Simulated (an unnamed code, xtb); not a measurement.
System: C3H11GaO (charge 0, singlet). SMILES: O.[CH3][Ga]([CH3])[CH3]

Atoms: Ga1, C2, C3, C4, H5, H6, H7, H8, H9, H10, H11, H12, H13, O14, H15, H16. Bonds: Ga1-C2, Ga1-C3, Ga1-C4, C2-H5, C2-H6, C2-H7, C3-H8, C3-H9, C3-H10, C4-H11, C4-H12, C4-H13, O14-H15, O14-H16.

Optimised bond lengths (Å) and angles (degrees) at several levels: GFN1-xTB with xtb; GFN2-xTB with xtb; SVWN5/def2-TZVP with the unnamed code; r2SCAN/def2-TZVP with the unnamed code; B3LYP-D3(BJ)/def2-TZVP with the unnamed code; PBE0/def2-TZVP with the unnamed code; wB97X-V/def2-TZVP with the unnamed code.

| coordinate | GFN1-xTB | GFN2-xTB | SVWN5/def2-TZVP | r2SCAN/def2-TZVP | B3LYP-D3(BJ)/def2-TZVP | PBE0/def2-TZVP | wB97X-V/def2-TZVP |
|---|---|---|---|---|---|---|---|
| Ga1-C2 | 2.043 | 2.037 | 1.954 | 1.978 | 1.991 | 1.982 | 1.980 |
| Ga1-C3 | 2.052 | 2.041 | 1.971 | 1.991 | 2.003 | 1.994 | 1.991 |
| C2-H5 | 1.097 | 1.093 | 1.102 | 1.094 | 1.093 | 1.094 | 1.096 |
| C2-H6 | 1.096 | 1.093 | 1.101 | 1.093 | 1.092 | 1.093 | 1.094 |
| O14-H15 | 0.958 | 0.963 | 0.978 | 0.966 | 0.965 | 0.963 | 0.965 |
| C2-Ga1-C3 | 119.2 | 120.6 | 119.7 | 119.3 | 119.4 | 119.2 | 119.3 |
| C3-Ga1-C4 | 118.8 | 118.3 | 117.7 | 118.2 | 118.3 | 118.2 | 118.3 |
